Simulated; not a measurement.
Cu(NCMe)(OMe) (C3H6CuNO). Total charge 0; triplet. Geometry r2SCAN-D4/def2-SVP, that of the neutral singlet; atoms count from 1.

```xyz
12

Cu    0.197   -0.211    0.897
N    -0.310   -0.592   -0.770
C    -0.642   -0.822   -1.865
C    -1.050   -1.108   -3.223
H    -1.168   -2.194   -3.362
H    -0.295   -0.743   -3.936
H    -2.011   -0.620   -3.447
O     0.684    0.076    2.569
C     1.059    1.276    3.139
H     1.954    1.747    2.666
H     1.321    1.136    4.211
H     0.261    2.057    3.122
```

At PBE0-D4/def2-TZVP a singlet of charge 0 lies 3.93 eV below the triplet at the same geometry.

Q: Estimate the Mulliken populations from the PBE0/def2-TZVP orbitals of the program.

A: 
```
atom  charge (e)  spin (α − β)  d electrons
 Cu1        0.26          0.86         9.48
  N2       -0.08          0.18            –
  C3       -0.14          0.53            –
  C4       -0.27         -0.06            –
  H5        0.14          0.05            –
  H6        0.12          0.07            –
  H7        0.15          0.00            –
  O8       -0.36          0.30            –
  C9       -0.16         -0.01            –
 H10        0.11          0.05            –
 H11        0.12          0.04            –
 H12        0.10          0.01            –
```
Mulliken values and Mayer orders depend strongly on the basis.

Q: Where does the spin sit?

A: Summed by element: Cu 0.86, N 0.18, C 0.46, H 0.21, O 0.30, of 2 unpaired in all. Largest on single atoms: Cu1 0.86, C3 0.53, O8 0.30.

Q: And the Mayer bond orders between bonded heavy atoms (over 0.3)?

A: Cu1–N2 1.13 (1.78 Å); Cu1–O8 1.06 (1.76 Å); N2–C3 2.20 (1.17 Å); C3–C4 1.09 (1.45 Å); O8–C9 0.97 (1.38 Å).
